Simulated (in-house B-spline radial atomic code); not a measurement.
Successive ionisation energies of bohrium; each step leads to the configuration of the next row (after the last: [Kr] 4d10 4f14). Dirac energy differences include first-order Breit, QED and recoil terms. NIST's values go from ground level to ground level; the uncertainty of those that are theory runs from under 0.1 % in few-electron ions to several per cent in heavy many-electron ones. Computed with a B-spline radial code for spherical atoms: Dirac-Hartree-Fock, jj configuration that fills j = l - 1/2 first, finite nuclei.

For ions that NIST doesn't list, the configuration is carried over from the isoelectronic series.

A number in brackets counts the electrons of a j subshell.

| ion | configuration | ionisation energy (eV) | tabulated value (eV) | tabulated kind | computed minus tabulated (eV) | highest orbital | largest mean radius (bohr) |
| --- | --- | --- | --- | --- | --- | --- | --- |
| Bh37+ | [Xe] 4f14 5d3/2(2) | 1278.9 | 1280 | tabulated theory | -1.1 | 5d3/2 | 0.55166 |
| Bh38+ | [Xe] 4f14 5d3/2(1) | 1320.4 | 1320 | tabulated theory | 0.4 | 5d3/2 | 0.54825 |
| Bh39+ | [Xe] 4f14 | 1513.6 | - | - | - | 5p3/2 | 0.53298 |
| Bh40+ | [Kr] 4d10 4f14 5s2 5p1/2(2) 5p3/2(3) | 1556.7 | - | - | - | 5p3/2 | 0.53003 |
| Bh41+ | [Kr] 4d10 4f14 5s2 5p1/2(2) 5p3/2(2) | 1600.0 | - | - | - | 5p3/2 | 0.52744 |
| Bh42+ | [Kr] 4d10 4f14 5s2 5p1/2(2) 5p3/2(1) | 1643.7 | - | - | - | 5p3/2 | 0.52488 |
| Bh43+ | [Kr] 4d10 4f14 5s2 5p1/2(2) | 1884.6 | - | - | - | 5p1/2 | 0.46696 |
| Bh44+ | [Kr] 4d10 4f14 5s2 5p1/2(1) | 1935.6 | - | - | - | 5p1/2 | 0.46448 |
| Bh45+ | [Kr] 4d10 4f14 5s2 | 2077.0 | - | - | - | 5s1/2 | 0.45885 |
| Bh46+ | [Kr] 4d10 4f14 5s1 | 2129.1 | - | - | - | 5s1/2 | 0.45667 |

Run times: 11 timed runs behind this needed 0.63 to 1.5 s of wall time each (median 1 s), on one thread (processor not recorded).
